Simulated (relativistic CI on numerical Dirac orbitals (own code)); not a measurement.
Slater and spin-orbit integrals, Es LXXXI

Computed by Dirac-Coulomb-Breit CI, separate exchange-only KLI orbitals for each configuration, a model potential for QED, unscaled Slater integrals (own radial code, finite nucleus).

Slater integrals F^k, G^k are unscaled and averaged over j, outside the closed core [Ne]; ζ comes from projecting the Hamiltonian with its Breit term on Σ l·s of the shell.

- 3s2 3p6 3d: ζ(3d) = 960150 cm⁻¹; <r>(3d) = 0.116, <r^2>(3d) = 0.01556 (bohr units).
- 3s2 3p5 3d2: ζ(3p) = 7.9019e+06, F^2(3d,3d) = 881960, F^4(3d,3d) = 570450, F^2(3p,3d) = 762090, G^1(3p,3d) = 801770, G^3(3p,3d) = 536240, ζ(3d) = 955330 cm⁻¹; <r>(3p) = 0.1276, <r^2>(3p) = 0.01903, <r>(3d) = 0.1161, <r^2>(3d) = 0.01558 (bohr units).
- 3s 3p6 3d2: F^2(3d,3d) = 881790, F^4(3d,3d) = 570330, G^2(3s,3d) = 658170, ζ(3d) = 958750 cm⁻¹; <r>(3s) = 0.1252, <r^2>(3s) = 0.01806, <r>(3d) = 0.1161, <r^2>(3d) = 0.01558 (bohr units).

**Question.** Give the Racah parameters of the d shell in 3s2 3p5 3d2.

**Answer.** B = F²/49 − 5F⁴/441 = 11532 cm⁻¹ and C = 35F⁴/441 = 45274 cm⁻¹.

Averages of the first 10 configurations, taken without configuration mixing, which lowers the lowest level and can move excited configurations by several eV; other configurations of the list can lie among them:

```tsv
Configuration	Parity	States	Average energy above the lowest level (eV)
3s2 3p6 3d	even	10	179.8
3s2 3p5 3d2	odd	270	1244.6
3s 3p6 3d2	even	90	2581.8
3s2 3p6 4s	even	2	4121.6
3s2 3p6 4p	odd	6	4640.8
3s2 3p6 4d	even	10	5075.1
3s2 3p5 3d 4s	odd	120	5172.3
3s2 3p6 4f	odd	14	5296.1
3s2 3p5 3d 4p	even	360	5691.9
3p6 3d3	even	120	5000.7
```

Cost: the run behind this needed 0.64 s of wall time on one thread of Intel Xeon Platinum 8375C (Ice Lake). The host was shared with other jobs.
